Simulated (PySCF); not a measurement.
Intended: HCl, charge +1, doublet, geometry from GFN2-xTB (a state made from the parent by changing its charge; the spin is typed, not shown lowest), B3LYP/6-31G in PySCF.

PySCF was given this input:
```python
from pyscf import gto, scf, dft

mol = gto.Mole()
mol.atom = '''
    Cl   -0.000000   -0.000000   -0.073934
    H     0.000000    0.000000    1.256873
'''
mol.basis = '6-31g'
mol.charge = 1
mol.spin = 1
mol.verbose = 4
mol.unit = 'Bohr'
mol.build()

mf = dft.UKS(mol)
mf.xc = 'b3lyp'
mf.kernel()
```

Output, abridged:

```
PySCF version 2.14.0

[INPUT] verbose = 4
[INPUT] num. atoms = 2
[INPUT] num. electrons = 17
[INPUT] charge = 1
[INPUT] spin (= nelec alpha-beta = 2S) = 1
[INPUT] symmetry False subgroup None
[INPUT] Mole.unit = Bohr
[INPUT] Symbol           X                Y                Z      unit          X                Y                Z       unit  Magmom
[INPUT]  1 Cl     0.000000000000   0.000000000000  -0.039124187912 AA    0.000000000000   0.000000000000  -0.073934000000 Bohr   0.0
[INPUT]  2 H      0.000000000000   0.000000000000   0.665108548621 AA    0.000000000000   0.000000000000   1.256873000000 Bohr   0.0

nuclear repulsion = 12.7742039228829
number of shells = 9
number of NR pGTOs = 50
number of NR cGTOs = 15
basis = 6-31g
ecp = {}

******** <class 'pyscf.dft.uks.UKS'> ********
method = UKS
initial guess = minao
damping factor = 0
level_shift factor = 0
DIIS = <class 'pyscf.scf.diis.CDIIS'>
diis_start_cycle = 1
diis_space = 8
diis_damp = 0
SCF conv_tol = 1e-09
SCF conv_tol_grad = None
SCF max_cycles = 50
direct_scf = True
direct_scf_tol = 1e-13
number electrons alpha = 9  beta = 8
XC library pyscf.dft.libxc version 7.1.2
    S. Lehtola, C. Steigemann, M. J. T. Oliveira, and M. A. L. Marques,  SoftwareX 7, 1–5 (2018)
XC functionals = b3lyp
    P. J. Stephens, F. J. Devlin, C. F. Chabalowski, and M. J. Frisch,  J. Phys. Chem. 98, 11623 (1994)
radial grids:
    Treutler-Ahlrichs [JCP 102, 346 (1995); DOI:10.1063/1.469408] (M4) radial grids

becke partition: Becke, JCP 88, 2547 (1988); DOI:10.1063/1.454033
pruning grids: <function nwchem_prune>
grids dens level: 3
symmetrized grids: False
atomic radii adjust function: <function treutler_atomic_radii_adjust>
small_rho_cutoff = 0
Set gradient conv threshold to 3.16228e-05
tot grids = 28688
init E= -460.871003560214

cycle= 1 E= -459.504051026471  delta_E= 1.37  |g|= 0.137  |ddm|= 1.32
cycle= 2 E= -459.516269083606  delta_E= -0.0122  |g|= 0.0532  |ddm|= 0.389
cycle= 3 E= -459.518043332378  delta_E= -0.00177  |g|= 0.003  |ddm|= 0.113
cycle= 4 E= -459.518048917234  delta_E= -5.58e-06  |g|= 0.000564  |ddm|= 0.00812
cycle= 5 E= -459.518049136053  delta_E= -2.19e-07  |g|= 7.47e-05  |ddm|= 0.00177
cycle= 6 E= -459.518049140497  delta_E= -4.44e-09  |g|= 5.69e-06  |ddm|= 0.00025
cycle= 7 E= -459.518049140529  delta_E= -3.19e-11  |g|= 3.68e-07  |ddm|= 3.47e-05
Extra cycle  E= -459.51804914053  delta_E= -1.08e-12  |g|= 1.72e-07  |ddm|= 2.63e-06
converged SCF energy = -459.51804914053  <S^2> = 0.75047193  2S+1 = 2.0004719
```

Question: Diagnose this run.

Answer: unit='Bohr' was typed over coordinates in ångström. The run ends without an error, but with the wrong result: -459.51805 Eh against -460.30576 Eh for the correct input (494.3 kcal/mol). Signs: nuclear repulsion 12.77 Eh in place of 6.76 Eh. Mend: drop the unit.
```diff
 mol.spin = 1
-mol.unit = 'Bohr'
 mol.build()
```
